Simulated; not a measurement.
Reactions of `[NH2][Sn][Cl]`.

Gas-phase electronic energies from the program, PBE0-D4/def2-TZVP geometries. CCSD(T)/CBS adds triple-zeta CCSD(T) − MP2 to the extrapolated MP2 energy (def2 sets, frozen cores). This one scheme is used for every species. DFT in def2-TZVPP. B3LYP here is the variant with VWN-RPA as its local correlation; programs differ in this. def2 core potentials past Kr. For Br, Sn, Ti outer-core shells are correlated without core-valence functions, which leaves a few kJ/mol of doubt a bond. Scalar relativity is left out up to krypton. Each species was taken in one conformer, which may not be the lowest.

| reaction | B3LYP-D4 (eV) | CCSD/CBS(def2) (eV) | ωB97M-V (eV) | r2SCAN-D4 (eV) | CCSD(T)/CBS(def2) (eV) |
| --- | --- | --- | --- | --- | --- |
| `[NH2][Sn][Cl]` + `FCS` → `[NH2][Sn][SH]` + `FCCl` | 0.54 | 0.56 | 0.56 | 0.53 | 0.53 |
| `[NH2][Sn][Cl]` + `FC(F)(F)C1=CC(C(F)(F)F)=[O+][B-](Cl)(Cl)O1` → `FC(F)(F)C1=CC(C(F)(F)F)=[O+][Sn-]([Cl])[O]1` + `NB(Cl)Cl` | -1.21 | -1.16 | -1.10 | -1.11 | -1.13 |
| `[NH2][Sn][Cl]` + CH₃SH → `C[S][Sn][Cl]` + NH₃ | -0.62 | -0.54 | -0.52 | -0.60 | -0.58 |
| `[NH2][Sn][Cl]` + `C[CH2][SnH]([F])[F]` → `[NH2][Sn][F]` + `C[CH2][SnH]([F])[Cl]` | -0.02 | -0.03 | -0.04 | -0.02 | -0.03 |
| `[NH2][Sn][Cl]` + `CCB(S)Br` → `C[CH2][Sn][Cl]` + `NB(S)Br` | -0.23 | -0.22 | -0.23 | -0.17 | -0.20 |
| `[NH2][Sn][Cl]` + `[NH2][Ti]([F])([F])[F]` → `[NH2][Sn][NH2]` + `[F][Ti]([F])([F])[Cl]` | 0.43 | 0.46 | 0.40 | 0.34 | 0.41 |
| `[NH2][Sn][Cl]` + CH₄ → `[CH3][Sn][NH2]` + HCl | 1.89 | 1.81 | 1.82 | 1.89 | 1.79 |
| `[NH2][Sn][Cl]` + `O[SiH2][SiH](O)Cl` → `[NH2][Sn][OH]` + `O[SiH2][SiH](Cl)Cl` | 0.82 | 0.80 | 0.79 | 0.79 | 0.77 |
| `[NH2][Sn][Cl]` + `O=C(S)N[SiH3]` → `[SH][Sn][Cl]` + `NC(=O)N[SiH3]` | -0.91 | -0.91 | -0.92 | -0.91 | -0.86 |
| `[NH2][Sn][Cl]` + NH₃ → `[NH2][Sn][NH2]` + HCl | 1.19 | 1.15 | 1.15 | 1.18 | 1.13 |

Largest T1 diagnostic: 0.024, for `[F][Ti]([F])([F])[Cl]`.

Wall times of runs on species here (2 to 17 atoms): PBE0-D4/def2-TZVPP single point (28 runs), 0.2 to 7.5 s each on 2 to 11 threads, plus one NVIDIA H100 GPU for 2 of the runs; PBE0-D4/def2-TZVP vibrational analysis (21 runs), 1.5 s to 5.1 min each on 2 to 11 threads, plus one NVIDIA H100 GPU for one of the runs. They ran on various AMD EPYC, Arm Neoverse and Intel Xeon processors (where recorded). Some hosts were shared, and the program was a development build.
